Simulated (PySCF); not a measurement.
# Gd(CH3)3 at several levels of theory

Computed with PySCF 2.14.0 (density fitting, no spin-orbit coupling) at the geometry relaxed with PBE0:

```xyz
13
Gd(CH3)3 (singlet in the valence; each metal's 4f electrons, 7 of them, lie in its core potential, out of spins and levels)
Gd    0.0000    0.0000   -0.8428
C     2.2160    0.0014    0.0405
H     3.0055    0.3069   -0.6750
H     2.2893    0.7023    0.8948
H     2.5075   -0.9952    0.4246
C    -1.1092    1.9184    0.0405
H    -1.7686    2.4494   -0.6750
H    -1.7528    1.6314    0.8948
H    -0.3919    2.6691    0.4246
C    -1.1068   -1.9198    0.0405
H    -1.2369   -2.7563   -0.6750
H    -0.5364   -2.3337    0.8948
H    -2.1156   -1.6740    0.4246
```

```json
{"level": "PBE0", "basis": "Gd lcecp-1-SVP with ECP53, C def2-SVP, H def2-SVP", "state": "singlet", "HOMO (eV)": "-6.16", "gap (eV)": "4.53", "charge on Gd1 (e)": "1.11", "population of f-type functions on Gd1 (polarisation alone where 4f lies in the core)": "0.03", "dipole about the centre of mass (D)": "4.47", "largest force component (eV/Å)": "0.01"}
{"level": "PBE0", "basis": "Gd lcecp-1-TZVP with ECP53, C def2-TZVP, H def2-TZVP", "state": "singlet", "HOMO (eV)": "-6.25", "gap (eV)": "4.55", "charge on Gd1 (e)": "1.50", "population of f-type functions on Gd1 (polarisation alone where 4f lies in the core)": "0.03", "dipole about the centre of mass (D)": "4.68", "largest force component (eV/Å)": "0.28"}
```

In the lcecp rows the 4f levels are missing from HOMO and gap, and the state counts the valence alone.

Charges are Mulliken's, which hang on the basis. The relaxation used the grid (50, 194), these runs (75, 302) or, all-electron (x2c bases, spin-free X2C Hamiltonian), (99, 590).

(1) A further run in the first row's basis gives HOMO (eV) -5.08, gap (eV) 3.63, charge on Gd1 (e) 1.29, population of f-type functions on Gd1 (polarisation alone where 4f lies in the core) 0.03, dipole about the centre of mass (D) 4.75, largest force component (eV/Å) 0.08. Which level was it?
A. revPBE
B. M06-L

An lcecp potential fixes the number of 4f electrons, so in runs with it no electron can move into or out of that shell.

## Answers

(1) B. The others give HOMO -4.89 eV (revPBE).

Time and hardware: 4 timed runs behind this (inputs of 13 atoms) took 7.3 to 25 s of wall time each, on 2 threads of Intel Xeon 6975P-C (Granite Rapids). The hosts were shared with other jobs, which can slow a run.
